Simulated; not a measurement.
Species: C$_{2}$HF$_{3}$O$_{2}$, charge 0, singlet. C2HF3O2 (SMILES O=C(O)C(F)(F)F).
B3LYP-D3(BJ)/def2-TZVP minimum from the program:
```xyz
8

O      1.5738    -0.8797     0.3925
C      0.9301     0.2182    -0.0117
O      1.4257     1.2579    -0.3227
C     -0.5979    -0.0420    -0.0249
F     -1.0263    -0.3704     1.2030
F     -1.2494     1.0441    -0.4257
F     -0.8926    -1.0508    -0.8583
H      2.5259    -0.6890     0.3912
```
Charge 0, spin multiplicity 1.

Quantity: enthalpy of formation at 298 K (by atomisation, with harmonic B3LYP-D3(BJ) thermal terms and the atoms' measured values of the G2/97 table; no spin-orbit terms), in kcal/mol. Open shells are spin-unrestricted; no spin-orbit coupling. CBS(X,Y): correlation extrapolated as X^-3, Hartree-Fock from the larger set (Q,5: extrapolated as (X+1)exp(-9√X)). The functionals are non-relativistic, so their misses hold any scalar relativity. Double hybrids freeze cores in their MP2 part. 'core' is core correlation in cc-pwCVTZ, 'X2C' scalar relativity in cc-pVTZ-DK, both at CCSD(T).

Measured: -246.5 kcal/mol, -1031.4 kJ/mol (CRC Handbook, as tabulated in the package chemicals); atomic spin-orbit terms, which the calculations lack, would raise the computed values.

Task: How far off this value is PBE/def2-TZVPD, in which direction, and which of these levels come nearer: B3LYP/def2-TZVPD, PBE0/def2-TZVPD, wB97M-V/def2-TZVPD, B2PLYP/def2-TZVPD, CCSD(T)/CBS(cc-pVQZ,cc-pV5Z) + core + X2C?

Result: PBE gives -290.4 kcal/mol, 43.9 kcal/mol below it. Errors of the others: B3LYP/def2-TZVPD 13.4; PBE0/def2-TZVPD -1.5; wB97M-V/def2-TZVPD -2.5; B2PLYP/def2-TZVPD 11.0; CCSD(T)/CBS(cc-pVQZ,cc-pV5Z) + core + X2C -0.6 kcal/mol. Nearer than PBE: B3LYP/def2-TZVPD, PBE0/def2-TZVPD, wB97M-V/def2-TZVPD, B2PLYP/def2-TZVPD, CCSD(T)/CBS(cc-pVQZ,cc-pV5Z) + core + X2C.
